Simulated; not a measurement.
Question: All-electron atom: Ts I in [Rn] 5f14 6d10 7s2 7p5 (a chosen configuration; the ground configuration is not known). All-electron calculation, non-relativistic Kohn-Sham, PBEsol, spin-polarised, spherical densities, point nucleus; open shells are filled with parallel spins first (spin-orbit coupling, left out, can overturn this in heavy ions); relativity is left out, which matters for an element this heavy. Program: a radial shooting solver on a logarithmic mesh with Libxc functionals. Some entries of the table are withheld. Estimate them.

| orbital | occ. | eigenvalue (eV) | <1/r> (bohr^-1) |
|---|---|---|---|
| 1s up | 1 | -165455.4 | 116.4 |
| 1s down | 1 | -165455.4 | 116.4 |
| 2s up | 1 | -30156.34 | 27.88 |
| 2s down | 1 | -30156.33 | 27.88 |
| 2p up | 3 | -29403.39 | 27.94 |
| 2p down | 3 | -29403.38 | 27.94 |
| 3s up | 1 | -8266.222 | 11.21 |
| 3s down | 1 | -8266.217 | 11.21 |
| 3p up | 3 | -7877.733 | 11.19 |
| 3p down | 3 | -7877.727 | 11.19 |
| 3d up | 5 | -7150.419 | 11.17 |
| 3d down | 5 | -7150.413 | 11.17 |
| 4s up | 1 | -2409.025 | 5.318 |
| 4s down | 1 | -2409.016 | 5.318 |
| 4p up | 3 | -2214.935 | 5.257 |
| 4p down | 3 | -2214.925 | 5.257 |
| 4d up | 5 | -1849.223 | 5.141 |
| 4d down | 5 | -1849.214 | 5.141 |
| 4f up | 7 | -1332.525 | 4.975 |
| 4f down | 7 | -1332.517 | 4.975 |
| 5s up | 1 | -630.9862 | 2.667 |
| 5s down | 1 | -630.9705 | 2.667 |
| 5p up | 3 | -543.7292 | 2.590 |
| 5p down | 3 | -543.7126 | 2.590 |
| 5d up | 5 | -383.8312 | 2.427 |
| 5d down | 5 | -383.8127 | 2.427 |
| 5f up | 7 | -174.8648 | 2.133 |
| 5f down | 7 | -174.8419 | 2.133 |
| 6s up | 1 | -123.1482 | 1.266 |
| 6s down | 1 | -123.1057 | 1.266 |
| 6p up | 3 | -91.6079 | 1.181 |
| 6p down | 3 | -91.5624 | 1.182 |
| 6d up | 5 | -39.4503 | 0.9846 |
| 6d down | 5 | -39.3651 | 0.9859 |
| 7s up | 1 | -13.5885 | 0.5093 |
| 7s down | 1 | -13.1091 | 0.5107 |
| 7p up | 3 | -6.6421 | (1) |
| 7p down | 2 | -6.1511 | (2) |

Answer: 
(1) 7p up <1/r> (bohr^-1): 0.4243
(2) 7p down <1/r> (bohr^-1): 0.4229

The run behind this took 0.44 s of wall time on one thread (processor not recorded).
